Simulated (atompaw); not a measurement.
# Building the PAW (atompaw) potential for nitrogen (N) (PBEsol, scalar-relativistic).

atompaw 4.2.0.5 was run on this input:

```
N 7
GGA-PBESOL scalarrelativistic loggrid 1500 logderivrange -3 5 201
2 2 0 0 0 0
2 1 3
0 0 0
c
v
v
1
1.65 1.55 1.40 1.30
y
-1.05
n
y
0.9
n
custom polynom vanderbiltortho sinc
2 0.5 troulliermartins
0.35
1.65
1.65
1.65
PWSCFOUT
UPFDX 0.0125d0 UPFXMIN -7.d0 UPFZMESH 7.d0
END
```

Command:

```bash
atompaw < N.input > N.log
```

Resulting log (summary file):

```
[... start of the log left out ...]
   2  1      3.0000000E+00 -5.1715223E-01

 Total energy
   Total                    :     -108.48343664729120
   Valence                  :      -27.16917343759218

 PAW parameters:
       lmax =            1
         rc =    1.6541356149556994
        irc =          982
   rc_shape =    1.5579097308230050
    rc_vloc =    1.4027789322566941
    rc_core =    1.3015148570318058
   Vloc: Norm-conserving Troullier-Martins with l= 2;e=   5.0000E-01
   Projector type: polynomial pseudization + Vanderbilt ortho.
   Sinc^2 compensation charge shape zeroed at   1.5579E+00

 Number of basis functions     4
 No.   n  nodes  l      Energy         Cp coeff         Occ
  1    2    1    0   -0.1356475E+01 -0.5159107E+00  0.2000000E+01
  2  999    2    0   -0.1050000E+01  0.1125757E+00  0.0000000E+00
  3    2    0    1   -0.5171522E+00 -0.3727696E+02  0.3000000E+01
  4  999    1    1    0.9000000E+00 -0.2020623E-01  0.0000000E+00

 Eigenvalues of overlap operator (in the basis of projectors):
    1       -4.54742894E+00
    2        3.24167402E-03
    3        1.89135726E+00
    4        3.56134662E+02

The overlap operator has at least one negative eigenvalue!
It might be not positive definite...
Program is stopping.
This probably means that your projectors are too similar
or that your PAW basis is incomplete.
Advice: try to change your input parameters (f.i. : reference energies).
```

The run stopped because the overlap operator built from these waves and projectors is not positive definite.

The run took about 1.6 s on one core of a shared server CPU.
